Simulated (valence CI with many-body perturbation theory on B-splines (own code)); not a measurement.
## Og CVI: calculated level list

Level of theory: valence CI with perturbative core correlation (CI+MBPT): three valence electrons over a frozen Dirac-Fock core [Ne], a basis of 11 s, 11 p, 9 d, 7 f, 5 g, 2 h, 1 i functions for each j, with the one-electron correlation potential Σ1, the two-electron term Σ2, the three-electron term Σ3, Breit, model QED; selected CI, second order for the rest (own B-spline code, finite nucleus).

The last digits are not significant, and no measured levels were compared; by estimate large intervals hold to a few tenths of a per cent, small ones and those within an open d or f shell to about a per cent. The start configuration was taken from a lighter ion of the sequence.

Levels 46 to 76 of 76, with energies above the lowest level, (3s^2 3p1/2) J=1/2. "Leading %" is the weight of the configuration and term that name the level; weights of strongly mixed levels are sums over their largest components and can fall short. In the jj column 3d3/2^4 stands for four electrons in 3d with j = 3/2.

| No. | Configuration | Term | J | E (eV) | Leading % | Second component | g | Leading jj |
| --- | --- | --- | --- | --- | --- | --- | --- | --- |
| 46 | 3s3p3d | ²D° | 5/2 | 9633 | 44 | 39 % 3s3p3d ⁴P° | 1.320 | 3s 3p3/2 3d5/2 (100 %) |
| 47 | 3s3p3d | ⁴D° | 7/2 | 9646 | 53 | 36 % 3s3p3d ²F° | 1.265 | 3s 3p3/2 3d5/2 (100 %) |
| 48 | 3s3p3d | ²D° | 3/2 | 9658 | 45 | 33 % 3s3p3d ²P° | 1.106 | 3s 3p3/2 3d5/2 (99 %) |
| 49 | 3s3p3d | ²F° | 7/2 | 9684 | 71 | 16 % 3s3p3d ⁴D° | 1.165 | 3s 3p3/2 3d5/2 (100 %) |
| 50 | 3s3p3d | ²P° | 1/2 | 9697 | 62 | 10 % 3p3d² ²P° | 0.716 | 3s 3p3/2 3d5/2 (75 %) |
| 51 | 3p3d² | ²P° | 1/2 | 9699 | 38 | 26 % 3p3d² ⁴D° | 0.640 | 3p1/2 3d3/2^2 (75 %) |
| 52 | 3p3d² | ²D° | 3/2 | 9704 | 43 | 31 % 3p3d² ⁴F° | 0.784 | 3p1/2 3d3/2^2 (99 %) |
| 53 | 3s3p3d | ²P° | 3/2 | 9716 | 71 | 11 % 3s3p3d ⁴P° | 1.273 | 3s 3p3/2 3d5/2 (100 %) |
| 54 | 3s3p3d | ²D° | 5/2 | 9720 | 60 | 22 % 3s3p3d ²F° | 1.099 | 3s 3p3/2 3d5/2 (99 %) |
| 55 | 3p²3d | ⁴D | 7/2 | 9948 | 49 | 29 % 3p²3d ⁴F | 1.276 | 3p1/2 3p3/2 3d5/2 (97 %) |
| 56 | 3p²3d | ²G | 9/2 | 9955 | 58 | 30 % 3p²3d ⁴F | 1.142 | 3p1/2 3p3/2 3d5/2 (88 %) |
| 57 | 3p²3d | ²P | 3/2 | 9969 | 51 | 20 % 3p²3d ⁴P | 1.293 | 3p1/2 3p3/2 3d5/2 (94 %) |
| 58 | 3p²3d | ²D | 5/2 | 9973 | 48 | 18 % 3p²3d ²F | 1.081 | 3p1/2 3p3/2 3d5/2 (89 %) |
| 59 | 3p²3d | ²F | 7/2 | 9993 | 47 | 21 % 3p²3d ⁴F | 1.128 | 3p1/2 3p3/2 3d5/2 (72 %) |
| 60 | 3p²3d | ⁴P | 5/2 | 9998 | 48 | 25 % 3p²3d ²F | 1.263 | 3p1/2 3p3/2 3d5/2 (95 %) |
| 61 | 3p²3d | ²P | 1/2 | 10016 | 44 | 34 % 3p²3d ²S | 1.227 | 3p1/2 3p3/2 3d5/2 (83 %) |
| 62 | 3p²3d | ²D | 3/2 | 10025 | 55 | 16 % 3p²3d ⁴D | 0.922 | 3p1/2 3p3/2 3d5/2 (91 %) |
| 63 | 3s3d² | ⁴F | 5/2 | 10041 | 58 | 21 % 3s3d² ⁴P | 1.121 | 3s 3d3/2 3d5/2 (99 %) |
| 64 | 3s3d² | ⁴F | 7/2 | 10047 | 60 | 19 % 3s3d² ²G | 1.114 | 3s 3d3/2 3d5/2 (80 %) |
| 65 | 3s3d² | ⁴P | 3/2 | 10054 | 81 | 9 % 3s3d² ²D | 1.491 | 3s 3d3/2 3d5/2 (100 %) |
| 66 | 3s3d² | ²G | 9/2 | 10075 | 67 | 21 % 3s3d² ⁴F | 1.127 | 3s 3d3/2 3d5/2 (88 %) |
| 67 | 3s3d² | ²F | 5/2 | 10089 | 46 | 26 % 3s3d² ⁴P | 1.095 | 3s 3d3/2 3d5/2 (85 %) |
| 68 | 3s3d² | ²G | 7/2 | 10089 | 60 | 26 % 3s3d² ²F | 0.961 | 3s 3d3/2 3d5/2 (89 %) |
| 69 | 3s3d² | ²P | 3/2 | 10105 | 45 | 18 % 3s3d² ²D | 1.088 | 3s 3d3/2 3d5/2 (85 %) |
| 70 | 3s3d² | ²P | 1/2 | 10120 | 55 | 28 % 3s3d² ⁴P | 1.271 | 3s 3d3/2 3d5/2 (83 %) |
| 71 | 3p3d² | ⁴G° | 7/2 | 10327 | 51 | 17 % 3p3d² ²G° | 0.980 | 3p1/2 3d3/2 3d5/2 (100 %) |
| 72 | 3p3d² | ²D° | 5/2 | 10333 | 24 | 23 % 3p3d² ⁴F° | 1.025 | 3p1/2 3d3/2 3d5/2 (100 %) |
| 73 | 3p3d² | ⁴D° | 3/2 | 10345 | 41 | 18 % 3p3d² ²D° | 1.118 | 3p1/2 3d3/2 3d5/2 (100 %) |
| 74 | 3p3d² | ²H° | 9/2 | 10351 | 57 | 31 % 3p3d² ²G° | 0.971 | 3p1/2 3d3/2 3d5/2 (100 %) |
| 75 | 3p3d² | ⁴P° | 1/2 | 10353 | 50 | 28 % 3p3d² ⁴D° | 1.754 | 3p1/2 3d3/2 3d5/2 (100 %) |
| 76 | 3p3d² | ²D° | 5/2 | 10409 | 29 | 18 % 3p3d² ⁴D° | 1.111 | 3p1/2 3d3/2 3d5/2 (100 %) |

Where two levels of one J and parity lie close, their mixing, g and order are uncertain.

Time and hardware: the calculation behind this took 1.8 min (wall time) on one thread of Arm Neoverse V1. The host was shared, so the time is rough.
